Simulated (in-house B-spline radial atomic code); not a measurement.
Radial electron density of Db4+, [Rn] 5f14 6d1. Level of theory: scalar-relativistic (X2C) B3LYP, spin-polarised, spherical fractional occupations, exact exchange averaged over the configuration, Fermi nucleus of rms radius 5.95995 fm; calculated with an all-electron radial atomic-structure program (B-spline basis).

One-electron X2C: radii and densities carry no picture-change correction, so inner-shell <1/r> comes out high (for 1s by about 2 % at Z = 33, 5 % at 54, 10 % at 75, 30 % at 118) and <r> low.

Columns: r (bohr), 4πr²n(r) (electrons per bohr), bar.

```
 0.00019    15.43 ###
0.000238    19.91 ####
0.000298    25.36 #####
0.000372    31.86 #######
0.000465    39.74 ########
0.000582    49.21 ##########
0.000727     60.3 ############
0.000909    73.25 ###############
 0.00114    88.23 ##################
 0.00142    104.3 #####################
 0.00178      122 #########################
 0.00222    139.5 ############################
 0.00278      156 ################################
 0.00347    169.3 ###################################
 0.00434    177.5 ####################################
 0.00542    178.6 ####################################
 0.00678    171.8 ###################################
 0.00848    158.8 ################################
  0.0106    144.4 #############################
  0.0132    136.6 ############################
  0.0166    143.3 #############################
  0.0207    166.5 ##################################
  0.0259    197.3 ########################################
  0.0324    215.7 ############################################
  0.0404    206.5 ##########################################
  0.0506    179.2 #####################################
  0.0632    168.5 ##################################
   0.079    191.4 #######################################
  0.0988    212.2 ###########################################
   0.124    185.7 ######################################
   0.154    144.8 ##############################
   0.193    146.1 ##############################
   0.241    161.3 #################################
   0.302    126.2 ##########################
   0.377    74.91 ###############
   0.471    60.44 ############
   0.589    60.66 ############
   0.737    47.69 ##########
   0.921    31.55 ######
    1.15    20.18 ####
    1.44    11.36 ##
     1.8    4.959 #
    2.25    1.594 
    2.81   0.3912 
    3.52  0.07219 
     4.4 0.009051 
     5.5 0.000595 
    6.87 1.602e-05
```

On this grid the curve has 5 maxima, near 0.00542, 0.0324, 0.0988, 0.241, 0.589 bohr.

The 5f down radial function P(r) = rR(r), positive near the nucleus:

```csv
r (bohr),P
0.0166,0.002163
0.0259,0.009476
0.0404,0.03739
0.0632,0.1264
0.0988,0.3323
0.154,0.5927
0.241,0.5237
0.377,-0.2333
0.589,-1.058
0.921,-1.041
1.44,-0.5169
2.25,-0.1368
3.52,-0.01498
```

Time and hardware: the run behind this took 1.4 s (wall time) on one thread (processor not recorded).
